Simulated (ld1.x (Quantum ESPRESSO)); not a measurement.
# Building the ultrasoft potential for Cr (LDA (PZ), scalar-relativistic).

The input file (ld1.x (Quantum ESPRESSO) 7.5):

```
&input
   title='Cr', zed=24., rel=1, dft='PZ', iswitch=3,
   config='[Ar] 3d5 4s1 4p0',
   nld=3, rlderiv=2.45, eminld=-7.0, emaxld=5.0, deld=0.02
 /
 &inputp
   pseudotype=3, tm=.true., lloc=-1, rcloc=1.00,
   nlcc=.true., new_core_ps=.true., rcore=0.65,
   file_pseudopw='Cr.UPF', file_wfcaegen='ae.wfc', file_wfcncgen='nc.wfc', file_beta='beta', file_chi='chi', file_wfcusgen='us.wfc'
 /
6
3S  1  0   2.00   0.00  1.20  1.30  0.0
4S  2  0   1.00   0.00  1.20  1.30  0.0
3P  2  1   6.00   0.00  1.50  1.95  0.0
4P  3  1   0.00   0.00  1.50  1.95  0.0
3D  3  2   5.00   0.00  1.65  2.25  0.0
3D  3  2   0.00   1.50  1.65  2.25  0.0
 &test
   configts(1)='3s2 3p6 3d5 4s1 4p0'
 /
```

Command:

```bash
ld1.x < Cr.in > Cr.out
```

The program printed (shortened: banner, matrices, multipoles, cross overlaps and the repeated all-electron block are left out):

```
Program LD1 v.7.5
     --------------------------- All-electron run ----------------------------

     Cr
     scalar relativistic calculation

     atomic number is 24.00
     dft =PZ   lsd =0 sic =0 latt =0  beta=0.20 tr2=1.0E-14
     Exchange-correlation= PZ
                           (   1   1   0   0   0   0   0)
     mesh =1183 r(mesh) =  99.18097 a.u. xmin = -7.00 dx = 0.01250
     1 Ry =  13.60569312 eV, c = 137.03599908

     n l     nl                  e(Ry)          e(Ha)          e(eV)
     1 0     1S 1( 2.00)      -431.1969      -215.5985     -5866.7332
     2 0     2S 1( 2.00)       -48.9119       -24.4560      -665.4807
     2 1     2P 1( 6.00)       -41.1822       -20.5911      -560.3124
     3 0     3S 1( 2.00)        -5.4065        -2.7033       -73.5597
     3 1     3P 1( 6.00)        -3.3330        -1.6665       -45.3484
     3 2     3D 1( 5.00)        -0.2301        -0.1151        -3.1307
     4 0     4S 1( 1.00)        -0.3086        -0.1543        -4.1985
     4 1     4P 1( 0.00)        -0.0795        -0.0398        -1.0823

     final scf error:  9.3E-15 reached in  26 iterations

     Etot =   -2096.955018 Ry,   -1048.477509 Ha,  -28530.526465 eV

     Ekin =    2117.105791 Ry,    1058.552896 Ha,   28804.691704 eV
     Encl =   -5008.495059 Ry,   -2504.247529 Ha,  -68144.046779 eV
     Eh   =     887.467099 Ry,     443.733550 Ha,   12074.605009 eV
     Exc  =     -93.032849 Ry,     -46.516425 Ha,   -1265.776399 eV

     normalization and overlap integrals

     s(1S/1S) =  1.000000  <r> =   0.0637  <r2> =    0.0055  r(max) =   0.0417
     s(2S/2S) =  1.000000  <r> =   0.2939  <r2> =    0.1021  r(max) =   0.2428
     s(2P/2P) =  1.000000  <r> =   0.2602  <r2> =    0.0834  r(max) =   0.1988
     s(3S/3S) =  1.000000  <r> =   0.9036  <r2> =    0.9446  r(max) =   0.7764
     s(3P/3P) =  1.000000  <r> =   0.9672  <r2> =    1.1077  r(max) =   0.7961
     s(3D/3D) =  1.000000  <r> =   1.5117  <r2> =    3.2908  r(max) =   0.8369
     s(4S/4S) =  1.000000  <r> =   3.3938  <r2> =   13.4272  r(max) =   2.7441
     s(4P/4P) =  1.000000  <r> =   5.0376  <r2> =   30.4238  r(max) =   3.8457

     ------------------------ End of All-electron run ------------------------

     --------------------- Generating US pseudopotential ---------------------

      Generating local potential from pseudized AE potential:
      Matching radius rcloc =   1.0000

      Local pseudo, rcloc= 0.997 Estimated cut-off energy=    24.85 Ry

      Computing core charge for nlcc:

       r > 0.65 : true rho core
      Core charge pseudized with two Bessel functions
      Integrated core pseudo-charge :   2.52

      Wfc   3S  rcut= 1.188  Using Troullier-Martins method
      Wfc-us  3S rcutus= 1.313  Estimated cut-off energy=    30.36 Ry

      Wfc   4S  rcut= 1.188  Using Troullier-Martins method
      Wfc-us  4S rcutus= 1.313  Estimated cut-off energy=    58.66 Ry

      Wfc   3P  rcut= 1.487  Using Troullier-Martins method
      Wfc-us  3P rcutus= 1.958  Estimated cut-off energy=    22.62 Ry

      Wfc   4P  rcut= 1.487  Using Troullier-Martins method
      Wfc-us  4P rcutus= 1.958  Estimated cut-off energy=    42.98 Ry

      Wfc   3D  rcut= 1.644  Using Troullier-Martins method
      Wfc-us  3D rcutus= 2.275  Estimated cut-off energy=    22.43 Ry

      Wfc   3D  rcut= 1.644  Using Troullier-Martins method
      Wfc-us  3D rcutus= 2.275  Estimated cut-off energy=    19.61 Ry

     ------------------- End of pseudopotential generation -------------------

     Computing logarithmic derivative in   2.43687
     Computing logarithmic derivative in   2.43687
     Computing the partial wave expansion
     R is outside the sphere for l=    0 j= 0.00
     R is outside the sphere for l=    0 j= 0.00
     R is outside the sphere for l=    1 j= 0.00
     R is outside the sphere for l=    1 j= 0.00
     R is outside the sphere for l=    2 j= 0.00
     R is outside the sphere for l=    2 j= 0.00

     ---------------------- Testing the pseudopotential ----------------------

     Cr
     scalar relativistic calculation

     atomic number is 24.00   valence charge is 14.00
     dft =PZ   lsd =0 sic =0 latt =0  beta=0.20 tr2=1.0E-14
     mesh =1183 r(mesh) =  99.18097 xmin = -7.00 dx = 0.01250

     n l     nl             e AE (Ry)        e PS (Ry)    De AE-PS (Ry)
     1 0     3S   1( 2.00)       -5.40654       -5.45512        0.04858  !
     2 1     3P   1( 6.00)       -3.33304       -3.37979        0.04674  !
     3 2     3D   1( 5.00)       -0.23010       -0.27226        0.04216  !
     2 0     4S   1( 1.00)       -0.30859       -0.25570       -0.05288  !
     3 1     4P   1( 0.00)       -0.07955       -0.07003       -0.00951  !

     eps = 1.5E-15  iter = 17

     Etot =   -2096.955018 Ry,   -1048.477509 Ha,  -28530.526465 eV
     Etotps =  -178.723636 Ry,     -89.361818 Ha,   -2431.658945 eV

     Ekin =      26.784935 Ry,      13.392467 Ha,     364.427600 eV
     Encl =    -388.340561 Ry,    -194.170281 Ha,   -5283.642506 eV
     Ehrt =     145.017156 Ry,      72.508578 Ha,    1973.058919 eV
     Ecxc =     -27.249098 Ry,     -13.624549 Ha,    -370.742865 eV
     (Ecc =      -6.321232 Ry,      -3.160616 Ha,     -86.004740 eV)
     Epseu=      65.063933 Ry,      32.531967 Ha,     885.239906 eV

     ---------------------- End of pseudopotential test ----------------------
```

A Bessel basis up to 400 Ry misses an occupied level by 1.45 Ry, so cutoffs and ghosts were not judged. Its overlap operator is not positive definite in a basis up to 400 Ry (lowest eigenvalue p -2.12), so the file is unfit for use: the generalised eigenproblem breaks down once the basis is large enough, and its test numbers describe a broken file. The potential misses its own reference levels by up to 0.7 eV.

Generation and configuration tests took about 1.3 s on one core of a shared server CPU.

Transferability test of the new file with ld1.x, input:

```
&input
   title='Cr', zed=24., rel=1, dft='PZ', iswitch=2,
   config='[Ar] 3d5 4s1 4p0'
 /
 &test
   file_pseudo='Cr.UPF', nconf=10,
   configts(1)='3s2 3p6 3d5 4s1 4p0',
   configts(2)='3s2 3p6 3d5 4s0 4p0',
   configts(3)='3s2 3p6 3d4 4s0 4p0',
   configts(4)='3s2 3p6 3d3 4s0 4p0',
   configts(5)='3s2 3p6 3d4 4s2 4p0',
   configts(6)='3s2 3p6 3d5 4s0.5 4p0',
   configts(7)='3s2 3p5 3d5 4s1 4p0',
   configts(8)='3s2 3p6 3d2 4s0 4p0',
   configts(9)='3s2 3p6 3d5 4s1 4p0', lsdts(9)=1,
   configts(10)='3s2 3p6 3d5 4s0 4p0', lsdts(10)=1
 /
```

```bash
ld1.x < Cr.test.in > Cr.test.out
```

Pseudopotential blocks of its output, shortened (energy terms left out):

```
     ---------------------- Testing the pseudopotential ----------------------

     n l     nl             e AE (Ry)        e PS (Ry)    De AE-PS (Ry)
     1 0     3S   1( 2.00)       -5.40654       -5.45512        0.04858  !
     2 1     3P   1( 6.00)       -3.33304       -3.37979        0.04674  !
     3 2     3D   1( 5.00)       -0.23010       -0.27226        0.04216  !
     2 0     4S   1( 1.00)       -0.30859       -0.25570       -0.05288  !
     3 1     4P   1( 0.00)       -0.07955       -0.07003       -0.00951  !

     eps = 1.5E-15  iter = 17

     Etot =   -2096.955018 Ry,   -1048.477509 Ha,  -28530.526465 eV
     Etotps =  -178.723636 Ry,     -89.361818 Ha,   -2431.658945 eV

     ---------------------- End of pseudopotential test ----------------------

          ---------------------- Testing the pseudopotential ----------------------

     n l     nl             e AE (Ry)        e PS (Ry)    De AE-PS (Ry)
     1 0     3S   1( 2.00)       -5.92655       -5.93083        0.00428
     2 1     3P   1( 6.00)       -3.85563       -3.85700        0.00137
     3 2     3D   1( 5.00)       -0.74693       -0.74716        0.00023
     2 0     4S   1( 0.00)       -0.74880       -0.64038       -0.10842  !
     3 1     4P   1( 0.00)       -0.44851       -0.38798       -0.06053  !

     eps = 3.8E-16  iter = 12

     Etot =   -2096.430209 Ry,   -1048.215105 Ha,  -28523.386080 eV
     Etotps =  -178.277207 Ry,     -89.138604 Ha,   -2425.584972 eV
     dEtot_ae =       0.524809 Ry
     dEtot_ps =       0.446429 Ry,   Delta E=       0.078380 Ry

     ---------------------- End of pseudopotential test ----------------------
```

The test run then stopped with an error in chargeps: “negative rho”.
